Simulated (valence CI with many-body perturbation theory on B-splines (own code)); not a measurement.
# Rn LXXI: electric-dipole lines

Computed by relativistic CI+MBPT: six valence electrons over a frozen Dirac-Fock core [Ne], radial functions for each j: 9 s, 9 p, 8 d, 6 f, 3 g, 1 h, with the one-electron correlation potential Σ1 (screened to all orders), the two-electron term Σ2, the three-electron term Σ3, Breit, model QED; selected single and double excitations, second order for the rest, scaled by the run's own slope (own B-spline code, finite nucleus).

No measured spectrum was set against this ion. As an estimate, large intervals hold to a few tenths of a per cent, small ones and those within an open d or f shell to about a per cent. Among the levels kept, up to 1100 cm⁻¹ of a level comes from second order outside the variational space, and about a tenth of that is noise between levels of different J, which matters for small intervals.

Lines 51 to 100 of 117 in falling wavelength, among levels below 9863.2 × 10³ cm⁻¹, chosen from the strongest by gf and those to the six lowest levels. Wavelengths and rates use the calculated energies. Electric multipoles are in the length gauge with retardation, E1 and E2 with the static RPA response of the core. Weak lines are less certain than strong ones. Lines between different terms over intervals too small for the method are left out, as are lines whose strength nearly cancels. The highest levels of a list are the least certain.

Levels are named by their leading jj configuration (3d3/2^4 stands for four electrons in 3d with j = 3/2), which in mixed levels can hold well under half, so a name can repeat and another be missing. Letters in brackets count levels of one name in rising energy.

```
λ vac (nm)                               Upper                           Lower   A (s⁻¹)  log gf  Branch %
     2.881            (3s^2 3p1/2 3p3/2^3) J=1  (3s^2 3p1/2^2 3p3/2 3d3/2) J=1  2.94e+08   -3.96       6.4
     2.810            (3s^2 3p1/2 3p3/2^3) J=1  (3s^2 3p1/2^2 3p3/2 3d3/2) J=2  4.43e+06   -5.80       0.1
     2.810            (3s^2 3p1/2 3p3/2^3) J=2  (3s^2 3p1/2^2 3p3/2 3d3/2) J=3  8.97e+06   -5.27       0.2
     2.809            (3s^2 3p1/2 3p3/2^3) J=2  (3s^2 3p1/2^2 3p3/2 3d3/2) J=1  1.40e+09   -3.08      30.7
     2.809  (3s^2 3p1/2 3p3/2^2 3d5/2) J=3 [b]  (3s^2 3p1/2^2 3d3/2 3d5/2) J=2  1.68e+08   -3.86       3.9
     2.807  (3s^2 3p1/2 3p3/2^2 3d5/2) J=1 [b]  (3s^2 3p1/2^2 3d3/2 3d5/2) J=1  5.27e+08   -3.73       0.0
     2.795  (3s^2 3p1/2 3p3/2^2 3d5/2) J=1 [a]        (3s^2 3p1/2 3p3/2^3) J=2  1.48e+11   -1.28      54.4
     2.765  (3s^2 3p1/2 3p3/2^2 3d5/2) J=1 [b]  (3s^2 3p1/2^2 3d3/2 3d5/2) J=2  2.53e+08   -4.06       0.0
     2.742            (3s^2 3p1/2 3p3/2^3) J=2  (3s^2 3p1/2^2 3p3/2 3d3/2) J=2  1.08e+09   -3.22      23.7
     2.737          (3s^2 3p1/2^2 3d5/2^2) J=2  (3s^2 3p1/2^2 3p3/2 3d5/2) J=1  3.09e+11   -0.76      23.5
     2.727  (3s^2 3p1/2 3p3/2^2 3d5/2) J=1 [a]        (3s^2 3p1/2 3p3/2^3) J=1  9.58e+10   -1.49      35.2
     2.722          (3s^2 3p1/2^2 3d5/2^2) J=4  (3s^2 3p1/2^2 3p3/2 3d5/2) J=3  8.33e+11   -0.08      72.4
     2.715  (3s^2 3p1/2 3p3/2^2 3d3/2) J=1 [b]      (3s^2 3p1/2^2 3d3/2^2) J=0  8.66e+08   -3.54       0.0
     2.711      (3s^2 3p1/2 3p3/2^2 3d5/2) J=0        (3s^2 3p1/2 3p3/2^3) J=1  2.37e+11   -1.58      99.3
     2.701      (3s^2 3p1/2^2 3d3/2 3d5/2) J=3  (3s^2 3p1/2^2 3p3/2 3d3/2) J=3  9.21e+10   -1.15      15.5
     2.688      (3s^2 3p1/2^2 3p3/2 3d5/2) J=2      (3s^2 3p1/2^2 3p3/2^2) J=2  3.67e+11   -0.70     100.0
     2.669  (3s^2 3p1/2 3p3/2^2 3d5/2) J=2 [a]        (3s^2 3p1/2 3p3/2^3) J=2  1.03e+10   -2.26      21.3
     2.654          (3s^2 3p1/2^2 3d5/2^2) J=2  (3s^2 3p1/2^2 3p3/2 3d5/2) J=3  1.66e+11   -1.06      12.6
     2.646  (3s^2 3p1/2 3p3/2^2 3d3/2) J=3 [b]      (3s^2 3p1/2^2 3d3/2^2) J=2  1.15e+09   -3.07       0.0
     2.637      (3s^2 3p1/2^2 3d3/2 3d5/2) J=3  (3s^2 3p1/2^2 3p3/2 3d3/2) J=2  4.75e+11   -0.46      80.2
     2.625      (3s^2 3p1/2^2 3d3/2 3d5/2) J=2  (3s^2 3p1/2^2 3p3/2 3d3/2) J=3  2.72e+10   -1.85       4.1
     2.624      (3s^2 3p1/2^2 3d3/2 3d5/2) J=2  (3s^2 3p1/2^2 3p3/2 3d3/2) J=1  3.72e+11   -0.72      56.6
     2.624  (3s^2 3p1/2 3p3/2^2 3d5/2) J=3 [b]        (3s^2 3p1/2 3p3/2^3) J=2  2.14e+09   -2.81      49.9
     2.622      (3s^2 3p1/2^2 3p3/2 3d5/2) J=1      (3s^2 3p1/2^2 3p3/2^2) J=0  6.16e+11   -0.72      87.1
     2.607  (3s^2 3p1/2 3p3/2^2 3d5/2) J=2 [a]        (3s^2 3p1/2 3p3/2^3) J=1  3.52e+10   -1.75      72.6
     2.602  (3s^2 3p1/2 3p3/2^2 3d5/2) J=2 [b]        (3s^2 3p1/2 3p3/2^3) J=2  2.31e+11   -0.93      20.6
     2.595      (3s^2 3p1/2^2 3d3/2 3d5/2) J=4  (3s^2 3p1/2^2 3p3/2 3d3/2) J=3  6.63e+11   -0.22      95.0
     2.588      (3s^2 3p1/2^2 3d3/2 3d5/2) J=1  (3s^2 3p1/2^2 3p3/2 3d3/2) J=0  3.26e+11   -1.01      46.8
     2.588  (3s^2 3p1/2 3p3/2^2 3d3/2) J=2 [c]      (3s^2 3p1/2^2 3d3/2^2) J=2  6.16e+08   -3.51       0.0
     2.587      (3s^2 3p1/2^2 3d3/2 3d5/2) J=1  (3s^2 3p1/2^2 3p3/2 3d3/2) J=1  3.04e+11   -1.04      43.6
     2.586  (3s^2 3p1/2 3p3/2^2 3d5/2) J=1 [b]        (3s^2 3p1/2 3p3/2^3) J=2  3.42e+11   -0.99      22.6
     2.568      (3s^2 3p1/2^2 3p3/2 3d5/2) J=3      (3s^2 3p1/2^2 3p3/2^2) J=2  1.11e+12   -0.12     100.0
     2.565      (3s^2 3p1/2^2 3d3/2 3d5/2) J=2  (3s^2 3p1/2^2 3p3/2 3d3/2) J=2  2.38e+11   -0.93      36.1
     2.559          (3s^2 3p1/2^2 3d5/2^2) J=0  (3s^2 3p1/2^2 3p3/2 3d5/2) J=1  1.46e+12   -0.84     100.0
     2.546          (3s^2 3p1/2^2 3d5/2^2) J=4  (3s^2 3p1/2^2 3p3/2 3d5/2) J=4  3.15e+11   -0.56      27.4
     2.543  (3s^2 3p1/2 3p3/2^2 3d5/2) J=2 [b]        (3s^2 3p1/2 3p3/2^3) J=1  8.76e+11   -0.37      78.3
     2.537          (3s^2 3p1/2^2 3d5/2^2) J=2  (3s^2 3p1/2^2 3p3/2 3d5/2) J=2  8.36e+11   -0.39      63.5
     2.530      (3s^2 3p1/2^2 3d3/2 3d5/2) J=1  (3s^2 3p1/2^2 3p3/2 3d3/2) J=2  4.41e+10   -1.90       6.3
     2.527  (3s^2 3p1/2 3p3/2^2 3d5/2) J=1 [b]        (3s^2 3p1/2 3p3/2^3) J=1  9.02e+11   -0.59      59.5
     2.494      (3s^2 3p1/2^2 3p3/2 3d5/2) J=1      (3s^2 3p1/2^2 3p3/2^2) J=2  9.15e+10   -1.59      12.9
     1.932          (3s^2 3p1/2^2 3d5/2^2) J=4  (3s^2 3p1/2^2 3p3/2 3d3/2) J=3  2.61e+09   -2.88       0.2
     1.897          (3s^2 3p1/2^2 3d5/2^2) J=2  (3s^2 3p1/2^2 3p3/2 3d3/2) J=3  1.19e+09   -3.49       0.1
     1.897          (3s^2 3p1/2^2 3d5/2^2) J=2  (3s^2 3p1/2^2 3p3/2 3d3/2) J=1  3.14e+09   -3.07       0.2
     1.866          (3s^2 3p1/2^2 3d5/2^2) J=2  (3s^2 3p1/2^2 3p3/2 3d3/2) J=2  1.45e+09   -3.42       0.1
     1.810          (3s^2 3p1/2^2 3d5/2^2) J=0  (3s^2 3p1/2^2 3p3/2 3d3/2) J=1  2.87e+08   -4.85       0.0
     1.293            (3s 3p1/2^2 3p3/2^3) J=1      (3s^2 3p1/2^2 3p3/2^2) J=0  8.18e+11   -1.21      32.4
     1.290            (3s 3p1/2^2 3p3/2^3) J=2      (3s^2 3p1/2^2 3p3/2^2) J=2  2.91e+12   -0.44      98.5
     1.264  (3s^2 3p1/2 3p3/2^2 3d3/2) J=1 [a]      (3s^2 3p1/2^2 3p3/2^2) J=0  6.14e+11   -1.36      37.3
     1.261            (3s 3p1/2^2 3p3/2^3) J=1      (3s^2 3p1/2^2 3p3/2^2) J=2  1.66e+12   -0.93      65.7
     1.240  (3s^2 3p1/2 3p3/2^2 3d3/2) J=2 [a]      (3s^2 3p1/2^2 3p3/2^2) J=2  2.77e+09   -3.50      21.4
```

(1) How does gf follow from A for the line at 2.622 nm?

Answers

(1) gf = 1.4992 × (2J+1)_upper × A / σ², with σ = 3814446 cm⁻¹ and 2J+1 = 3: gf = 0.190.

Timing: the calculation behind this took 7 min on one thread of Intel Xeon at 2.3 GHz. The host was shared, so the time is rough.
